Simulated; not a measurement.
Results of a calculation; reference values are marked as such.
The europium ion Eu17+, configuration [Kr] 4d8 5p2 (not the ground configuration). Level of theory: scalar-relativistic Kohn-Sham, B86b exchange with PBE correlation, spin-polarised, spherical densities, point nucleus; open shells are filled with parallel spins first (spin-orbit coupling, left out, can overturn this in heavy ions) (a radial shooting solver on a logarithmic mesh with Libxc functionals).

Normalised radial functions P(r) = r R(r), r in bohr:

r	4s down	4d up	4d down
0.001351	0.1357	0.0000	0.0000
0.001773	0.1676	0.0000	0.0000
0.002309	0.2040	0.0001	0.0001
0.003006	0.2451	0.0002	0.0002
0.003914	0.2898	0.0004	0.0004
0.005097	0.3349	0.0008	0.0008
0.00669	0.3761	0.0017	0.0017
0.008711	0.4018	0.0034	0.0034
0.01134	0.4005	0.0070	0.0070
0.01477	0.3555	0.0139	0.0140
0.01923	0.2495	0.0275	0.0275
0.02525	0.0650	0.0540	0.0540
0.03287	-0.1786	0.1005	0.1006
0.0428	-0.4400	0.1793	0.1796
0.05574	-0.6251	0.3026	0.3030
0.07316	-0.6006	0.4803	0.4808
0.09526	-0.2699	0.6804	0.6811
0.124	0.3086	0.8408	0.8415
0.1615	0.8444	0.8443	0.8447
0.2103	0.9037	0.5630	0.5627
0.2761	0.2198	-0.0612	-0.0628
0.3595	-0.8425	-0.8185	-0.8206
0.4681	-1.5614	-1.3732	-1.3741
0.6095	-1.4743	-1.4248	-1.4256
0.7936	-0.8543	-1.0128	-1.0121
1.042	-0.2890	-0.4722	-0.4698
1.356	-0.0557	-0.1393	-0.1380
1.766	-0.0052	-0.0225	-0.0222
2.3	-0.0002	-0.0017	-0.0016
2.995	0.0000	0.0000	0.0000

4s down: eigenvalue -747.19 eV, 3 radial nodes at r = 0.0272, 0.109, 0.292 bohr, <r> = 0.544 bohr, 90 % of the charge inside 0.775 bohr. 4d up: eigenvalue -528.88 eV, 1 radial node at r = 0.270 bohr, <r> = 0.592 bohr, 90 % of the charge inside 0.871 bohr. 4d down: eigenvalue -524.64 eV, 1 radial node at r = 0.270 bohr, <r> = 0.591 bohr, 90 % of the charge inside 0.870 bohr.

Cost: the run behind this needed 0.28 s of wall time on one thread (processor not recorded).
